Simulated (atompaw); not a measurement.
# Pseudopotential generation for Np: PAW (atompaw), PBEsol, scalar-relativistic.

Np, PAW, made with atompaw 4.2.0.5 (PBEsol, scalar-relativistic). Core [Xe] 4f14 5d10, reference 5f3 6s2 6p6 6d2 7s2 7p0. Waves: 6s (bound): rc 2.70 bohr; 7s (bound): rc 3.00 bohr; 6p (bound): rc 2.40 bohr; 7p (bound, empty): rc 3.00 bohr; 6d (bound): rc 3.00 bohr; 6d channel at 0.25 Ry: rc 3.00 bohr; 5f (bound): rc 3.00 bohr; 5f channel at 1.4 Ry: rc 1.85 bohr. Local part: troulliermartins scheme with l = 4 at 1 Ry, radius 2.15 bohr. Core correction: smooth core density matched at 2.55 bohr. Augmentation charge: sinc compensation charge, radius 2.85 bohr; PAW radius 3.00 bohr; waves and projectors: custom rrkj gramschmidtortho.

All-electron outer shells of the reference configuration (PBEsol, scalar-relativistic, ld1.x):

| shell | level (eV) | outermost node (bohr) | outermost maximum (bohr) |
| --- | --- | --- | --- |
| 5p | -221.97 | 0.40 | 0.69 |
| 5d | -109.04 | 0.42 | 0.78 |
| 6s | -52.91 | 0.76 | 1.31 |
| 6p | -26.16 | 0.87 | 1.56 |
| 5f | -7.50 | 0.43 | 1.00 |
| 7s | -4.71 | 1.69 | 3.29 |
| 6d | -3.09 | 1.04 | 2.24 |
| 7p | -1.19 | 2.12 | 4.68 |

**Question.** Does this generation succeed?

**Answer.** No. atompaw 4.2.0.5 stopped with "atompaw: The overlap operator has at least one negative eigenvalue!": the overlap operator built from these waves and projectors is not positive definite.

The atompaw run behind this lasted 34 s of wall time on one thread (processor not recorded).
